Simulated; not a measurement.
Born–Oppenheimer molecular dynamics of H₇N₃Si (11 atoms, charge 0, multiplicity 1). It starts from a relaxed structure.

Theory: RKS PBE0-D4/STO-3G.

```yaml
ensemble: NVE (velocity Verlet)
time_step: 0.5 fs
steps_asked: 166
starting_velocities_drawn_for: 400 K
seed: 740054
```

Frames 2.5 fs apart, positions in Å.

Velocities at 0 fs (Å/ps):

```
Si -2.63 -0.43 -2.14
N -1.32 5.88 1.65
H 18.79 -2.62 27.25
H -0.06 -29.57 13.87
N 4.85 -2.96 -1.80
H -7.66 14.41 -0.49
H -11.13 -23.39 11.61
N 3.05 0.41 0.91
H -17.62 -3.83 24.13
H -30.27 0.89 8.55
H 29.87 9.82 -35.71
```

```xyz
11
Properties=species:S:1:pos:R:3 time_fs=0 energy_less_start_eV=0.000 T=400
Si 0.009 -0.052 -0.085
N 0.157 -0.247 1.658
H -0.757 -0.420 2.127
H 0.560 0.585 2.141
N 1.624 -0.214 -0.747
H 2.338 -0.356 -0.002
H 1.916 0.636 -1.274
N -0.639 1.452 -0.728
H -1.671 1.532 -0.610
H -0.245 2.304 -0.275
H -0.901 -1.090 -0.514
11
Properties=species:S:1:pos:R:3 time_fs=2.5 energy_less_start_eV=0.169 T=257
Si 0.003 -0.053 -0.090
N 0.153 -0.233 1.661
H -0.714 -0.430 2.193
H 0.571 0.529 2.182
N 1.635 -0.223 -0.751
H 2.326 -0.322 0.003
H 1.897 0.602 -1.261
N -0.633 1.453 -0.726
H -1.696 1.518 -0.554
H -0.313 2.313 -0.248
H -0.835 -1.072 -0.604
11
Properties=species:S:1:pos:R:3 time_fs=5 energy_less_start_eV=0.197 T=232
Si -0.001 -0.053 -0.093
N 0.147 -0.223 1.662
H -0.686 -0.456 2.243
H 0.624 0.527 2.232
N 1.641 -0.236 -0.752
H 2.338 -0.292 0.033
H 1.905 0.642 -1.297
N -0.636 1.455 -0.724
H -1.658 1.487 -0.522
H -0.346 2.332 -0.208
H -0.803 -1.083 -0.691
11
Properties=species:S:1:pos:R:3 time_fs=7.5 energy_less_start_eV=0.286 T=157
Si -0.002 -0.053 -0.096
N 0.140 -0.213 1.665
H -0.666 -0.492 2.262
H 0.673 0.511 2.229
N 1.648 -0.247 -0.753
H 2.345 -0.256 0.053
H 1.906 0.649 -1.308
N -0.641 1.462 -0.721
H -1.645 1.442 -0.511
H -0.347 2.320 -0.176
H -0.798 -1.105 -0.755
11
Properties=species:S:1:pos:R:3 time_fs=10 energy_less_start_eV=0.265 T=174
Si -0.001 -0.055 -0.098
N 0.134 -0.201 1.668
H -0.646 -0.530 2.253
H 0.701 0.467 2.173
N 1.657 -0.253 -0.754
H 2.329 -0.215 0.045
H 1.891 0.597 -1.278
N -0.645 1.472 -0.717
H -1.693 1.402 -0.511
H -0.330 2.280 -0.152
H -0.797 -1.102 -0.768
11
Properties=species:S:1:pos:R:3 time_fs=12.5 energy_less_start_eV=0.250 T=187
Si 0.002 -0.058 -0.099
N 0.126 -0.194 1.663
H -0.633 -0.565 2.242
H 0.751 0.459 2.139
N 1.663 -0.261 -0.752
H 2.320 -0.180 0.045
H 1.886 0.590 -1.286
N -0.655 1.478 -0.714
H -1.705 1.394 -0.528
H -0.307 2.261 -0.107
H -0.798 -1.073 -0.729
11
Properties=species:S:1:pos:R:3 time_fs=15 energy_less_start_eV=0.262 T=177
Si 0.008 -0.061 -0.099
N 0.117 -0.188 1.649
H -0.624 -0.591 2.246
H 0.797 0.462 2.135
N 1.667 -0.269 -0.748
H 2.333 -0.154 0.073
H 1.889 0.622 -1.334
N -0.666 1.483 -0.710
H -1.677 1.425 -0.549
H -0.308 2.249 -0.059
H -0.823 -1.055 -0.663
11
Properties=species:S:1:pos:R:3 time_fs=17.5 energy_less_start_eV=0.134 T=285
Si 0.015 -0.063 -0.097
N 0.112 -0.180 1.631
H -0.600 -0.598 2.253
H 0.783 0.419 2.126
N 1.671 -0.272 -0.744
H 2.335 -0.135 0.083
H 1.875 0.590 -1.346
N -0.670 1.486 -0.704
H -1.703 1.479 -0.556
H -0.345 2.222 -0.037
H -0.882 -1.074 -0.594
11
Properties=species:S:1:pos:R:3 time_fs=20 energy_less_start_eV=0.237 T=199
Si 0.021 -0.065 -0.095
N 0.107 -0.173 1.610
H -0.567 -0.594 2.248
H 0.764 0.373 2.137
N 1.677 -0.271 -0.739
H 2.318 -0.121 0.063
H 1.857 0.525 -1.340
N -0.671 1.488 -0.698
H -1.742 1.529 -0.560
H -0.385 2.216 -0.015
H -0.944 -1.104 -0.520
11
Properties=species:S:1:pos:R:3 time_fs=22.5 energy_less_start_eV=0.244 T=192
Si 0.025 -0.068 -0.093
N 0.102 -0.167 1.588
H -0.558 -0.606 2.234
H 0.786 0.362 2.176
N 1.678 -0.273 -0.731
H 2.324 -0.108 0.060
H 1.860 0.521 -1.391
N -0.676 1.488 -0.692
H -1.718 1.546 -0.577
H -0.403 2.239 0.016
H -0.966 -1.107 -0.443
11
Properties=species:S:1:pos:R:3 time_fs=25 energy_less_start_eV=0.300 T=144
Si 0.025 -0.072 -0.093
N 0.101 -0.159 1.574
H -0.574 -0.636 2.199
H 0.792 0.339 2.179
N 1.674 -0.274 -0.724
H 2.357 -0.089 0.075
H 1.872 0.517 -1.444
N -0.677 1.491 -0.683
H -1.697 1.522 -0.601
H -0.406 2.243 0.015
H -0.949 -1.087 -0.378
11
Properties=species:S:1:pos:R:3 time_fs=27.5 energy_less_start_eV=0.265 T=174
Si 0.023 -0.073 -0.094
N 0.104 -0.150 1.572
H -0.586 -0.663 2.130
H 0.783 0.305 2.148
N 1.672 -0.272 -0.720
H 2.364 -0.071 0.056
H 1.874 0.456 -1.438
N -0.672 1.494 -0.672
H -1.732 1.471 -0.625
H -0.400 2.231 -0.010
H -0.928 -1.082 -0.350
```

Of the whole run (83 fs, mean temperature of the second half 237 K): The conserved energy stayed within 0.32 meV per atom of its start (net change 0.11 meV per atom), so the integration is sound. A run of 0.083 ps of so small a system gives no equilibrium averages. Limits of this set-up: minimal basis.

Time of the run: 5 min on 1 thread of Arm Neoverse V1, with other jobs on the host, peak memory 0.088 GiB.
